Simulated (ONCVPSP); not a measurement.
Pseudopotential generation for iron (Fe): ONCV, PBE, scalar-relativistic.

Fe, optimised norm-conserving Vanderbilt (ONCV), made with ONCVPSP 4.0.1 (PBE, scalar-relativistic). Core [Ne], reference 3s2 3p6 3d6 4s1 (charge +1). Waves: 3s+4s: rc 1.10 bohr, ncon 3, nbas 7, qcut 11.2 1/bohr, 2 projectors; 3p: rc 1.05 bohr, ncon 4, nbas 9, qcut 11.6 1/bohr, 2 projectors, debl 1.5 Ha; 3d: rc 1.70 bohr, ncon 4, nbas 9, qcut 9.3 1/bohr, 1 projector. Local part: polynomial inside 0.65 bohr (lpopt 2, dvloc0 6 Ha). Core correction: Teter function, fcfact 3.5, rcfact 1.5.

In the p channel the program set the typed energies aside and used -2.520, 0.250 Ha.

Q: Estimate the cutoffs (Ha) at which the residual kinetic energy of the hardest occupied pseudo-wave falls to 1 and 0.1 mHa per electron.

A: 44 Ha and 52 Ha.

Q: Does the potential have ghost states?

A: No bound ghost flagged; no localised positive-energy state flagged.

Q: Which valence shell sets the plane-wave cutoff?

A: 3s: 44 Ha for 1 mHa per electron, against 37 Ha for 4s.

Q: Tests: 3s2 3p6 3d6 4s2; 3s2 3p6 3d6 4s0; 3s2 3p6 3d5 4s0; 3s2 3p6 3d5 4s2 4p1. Which has the largest error in its energy relative to the reference configuration, and how large is it?

A: 3s2 3p6 3d5 4s2 4p1, with +93 meV (all-electron minus pseudo) on +0.02 eV.

The ONCVPSP run behind this took 3.3 s of wall time on one thread (processor not recorded).
